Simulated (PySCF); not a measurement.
Frontier orbitals and the lowest excitations

InMe2(nacnacH), C5H11InN2.
Z-matrix (Å and degrees, PBE0-D3(BJ)/def2-SVP geometry), rows numbered from 1:
```
In
C   1  2.1672
H   2  1.1002  1  109.44
H   2  1.1007  1  111.36  3  -120.07
H   2  1.1006  1  110.95  3   119.66
C   1  2.1671  2  130.30  3   173.97
H   6  1.0999  1  109.32  2   175.69
H   6  1.1005  1  111.42  2    55.62
H   6  1.1007  1  111.00  2   -64.68
N   1  2.2159  2  108.42  3    39.15
C  10  1.3148  1  126.40  2  -107.83
C  11  1.4003 10  127.75  1     0.20
C  12  1.4006 11  126.47 10     0.40
N  13  1.3145 12  127.77 11    -0.51
H  10  1.0154  1  120.84  2    72.17
H  11  1.1016 10  117.11  1  -179.83
H  12  1.0901 11  116.76 10  -179.97
H  13  1.1015 12  115.13 11   179.48
H  14  1.0155  1  120.82  2   -71.50
```

Level of theory: TDDFT PBE0/def2-SVPD, vertical, gas phase, core orbitals frozen in the response, def2 core potentials past Kr in PySCF. Spin–orbit coupling is left out.

Frontier orbitals with the atoms that hold most of them (Löwdin shares over 4%, at most four atoms; ? is withheld):

```json
{"orbital": "HOMO-3", "ε (eV)": "-8.38", "atoms": "N10 24%, N14 24%, C11 9%, C13 8%"}
{"orbital": "HOMO-2", "ε (eV)": "-7.94", "atoms": "In1 20%, C2 18%, C6 18%, N14 10%"}
{"orbital": "HOMO-1", "ε (eV)": "-7.05", "atoms": "?"}
{"orbital": "HOMO", "ε (eV)": "-5.84", "atoms": "?"}
{"orbital": "LUMO", "ε (eV)": "-1.05", "atoms": "C13 23%, C11 23%, N14 17%, N10 17%"}
{"orbital": "LUMO+1", "ε (eV)": "-0.03", "atoms": "In1 54%, C2 5%, C6 4%, H15 4%"}
{"orbital": "LUMO+2", "ε (eV)": "0.67", "atoms": "In1 42%, H19 12%, H15 11%, N14 4%"}
```

Question: Give the leading atoms of the HOMO-1.

Answer: C6 (bonded to In and 3 H) 24%; C2 (bonded to In and 3 H) 23%; In1 (bonded to 2 C and 2 N) 16%; C12 (bonded to 2 C and H) 6%. By element: carbon 53% or more, indium 16%.

Question: Which atoms hold the HOMO, and with what shares?

Answer: C12 (bonded to 2 C and H) 26%; N10 (bonded to C, In and H) 17%; N14 (bonded to C, In and H) 17%; C11 (bonded to C, N and H) 8%. By element: carbon 34% or more, nitrogen 34%.

Question: How does S1 compare with the orbital gap of 4.79 eV?

Answer: S1 is at 4.10 eV (f = 0.103), 0.69 eV below the gap, made of HOMO→LUMO (95%). 

Question: Give energy, strength and leading configuration of S1, S2, S3 and S7, and follow the Löwdin shares of the leading atoms from the occupied to the empty orbital.

Answer: 
- S1 (4.10 eV, f 0.103), HOMO→LUMO (95%): C12 26% → at most 18%, N10 17% → 17%, C13 at most 9% → 23%, C11 8% → 23%
- S2 (4.89 eV, f 0.021), HOMO→LUMO+1 (95%): C12 26% → at most 5%, N10 17% → at most 5%, In1 at most 9% → 54%, C2 at most 9% → 5%
- S3 (5.18 eV, f 0.081), HOMO-1→LUMO (96%): C6 24% → at most 18%, C2 23% → at most 18%, C13 at most 7% → 23%, C11 at most 7% → 23%
- S7 (5.69 eV, f 0.0001), HOMO-2→LUMO (89%): In1 20% → at most 18%, C2 18% → at most 18%, C13 at most 10% → 23%, C11 at most 10% → 23%

One conformer stands for the species.

Run time: the TDDFT PBE0/def2-SVPD run behind this (19 atoms in its input) took 1.7 min on one thread of Arm Neoverse V1, with a peak memory of 1.2 GiB. The host was shared with other jobs, which can slow a run.
